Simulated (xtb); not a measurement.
The xtb input:
```
$ xtb mol.xyz --gfn 2 --etemp 10000 --json

# file mol.xyz
6

C      0.00305246     0.00262455     0.66926011
C     -0.00305246    -0.00262455    -0.66926011
Cl     0.00298418     1.45814059     1.57060993
Cl     0.01139454    -1.44577756     1.58195950
Cl    -0.00298418    -1.45814059    -1.57060993
Cl    -0.01139454     1.44577756    -1.58195950
```

Q: Estimate the partial charges in atom order that GFN2-xTB (xtb) returns for this input.

A: C1 0.11, C2 0.11, Cl3 -0.05, Cl4 -0.05, Cl5 -0.05, Cl6 -0.05

Q: Predict the HOMO-LUMO gap from GFN2-xTB.

A: 3.86 eV

Q: What dipole moment does GFN2-xTB give?

A: 0.00 D

Q: Predict the total energy (a free energy at this electronic temperature) from GFN2-xTB.

A: -22.4790 Eh
